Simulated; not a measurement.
Isolated molecules relaxed with PBE0-D4/def2-TZVP; ΔE leaves out vibrations. CCSD(T)/CBS adds triple-zeta CCSD(T) − MP2 to the extrapolated MP2 energy (def2 sets, frozen cores). This one scheme is used for every species. Functionals use def2-TZVPP. B3LYP here is the variant with VWN-RPA as its local correlation; programs differ in this. Each species was taken in one conformer, which may not be the lowest.

`N[SiH2]C(Cl)Cl` + H₂ → `[SiH3]C(Cl)Cl` + NH₃  (hydrogenolysis of the Si–N bond)

CCSD(T)/CBS gives +37.9 kJ/mol.

Problem. Another level gave +42.5 kJ/mol. Which?
A. B3LYP-D4/def2-TZVPP
B. PBE/def2-TZVPP
C. MP2/def2-TZVPP
D. HF/def2-TZVPP

Solution. C. MP2/def2-TZVPP 42.5, B3LYP-D4 38.1, PBE 29.9, HF/def2-TZVPP 24.9 kJ/mol.

Largest T1 diagnostic among the species: 0.010.

In def2-TZVPP, CCSD(T) changes the Hartree–Fock value by +10.1 kJ/mol (the triples alone add +2.8 kJ/mol) and MP2 changes it by +17.6 kJ/mol. The D4 term adds +8.3 kJ/mol with B3LYP and +4.6 kJ/mol with PBE0; it sums over pairs of atoms, weighted by their polarisabilities, and B3LYP, whose exchange is more repulsive, gets the larger term.

CCSD(T)/CBS has its own doubt, a few kJ/mol and more with outer-core shells, so smaller differences from it don't rank the levels.

Wall times of runs on species here (2 to 10 atoms): PBE0-D4/def2-TZVPP single point (4 runs), 0.05 to 3.9 s each; CCSD(T)/def2-TZVPP single point (4 runs), 0.1 s to 2.9 min each. They ran on 2 to 4 threads of various AMD EPYC, Arm Neoverse and Intel Xeon processors (where recorded). Some hosts were shared, and the program was a development build.
